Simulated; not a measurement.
Reactions of CH$_{3}$Cl$_{3}$HfO, SMILES `C[O][Hf]([Cl])([Cl])[Cl]`.

Gas-phase electronic energies from the program, PBE0-D4/def2-TZVP geometries. CBS: MP2 limit from def2 TZ/QZ plus the TZ coupled-cluster correction, frozen cores. This one scheme is used for every species. DFT in def2-TZVPP. def2 core potentials past Kr. For Hf, I, Mo, Zr outer-core shells are correlated without core-valence functions, which leaves a few kJ/mol of doubt a bond. Each species was taken in one conformer, which may not be the lowest.

```csv
reaction,B2PLYP (kJ/mol),ωB97X-V (kJ/mol),CCSD(T)/def2-SVP (kJ/mol)
`C[O][Hf]([Cl])([Cl])[Cl]` + `[NH2][Zr]([Cl])([Cl])[Cl]` → `C[NH][Zr]([Cl])([Cl])[Cl]` + `[OH][Hf]([Cl])([Cl])[Cl]`,-5,-7,-10
`C[O][Hf]([Cl])([Cl])[Cl]` + `C[N]=[Mo](=[O])([OH])[F]` → `C[N]=[Mo](=[O])([F])[O]C` + `[OH][Hf]([Cl])([Cl])[Cl]`,5,4,1
`C[O][Hf]([Cl])([Cl])[Cl]` + H₂S → `[SH][Hf]([Cl])([Cl])[Cl]` + CH₃OH,72,73,89
`C[O][Hf]([Cl])([Cl])[Cl]` + silanol → `[SiH3][O][Hf]([Cl])([Cl])[Cl]` + CH₃OH,-8,-9,-13
`C[O][Hf]([Cl])([Cl])[Cl]` + H–F → `[F][Hf]([Cl])([Cl])[Cl]` + CH₃OH,-20,-25,-15
`C[O][Hf]([Cl])([Cl])[Cl]` + HI → `[Cl][Hf]([Cl])([Cl])[I]` + CH₃OH,15,20,37
```

**Question.** Give the CCSD(T)/CBS values in the same order. (An estimate is asked.)

**Answer.** The calculation gave: -11, 3, 66, -11, -14, 7 kJ/mol.

Largest T1 diagnostic: 0.022, for `C[N]=[Mo](=[O])([OH])[F]`.

Wall-clock times of runs on species here: PBE0-D4/def2-TZVP vibrational analysis (14 runs), 1.2 s to 5.7 min each. They ran on 2 to 8 threads of various AMD EPYC, Arm Neoverse and Intel Xeon processors (where recorded), plus one NVIDIA H100 GPU for 3 of the runs. Some shared hosts and GPUs; development build.
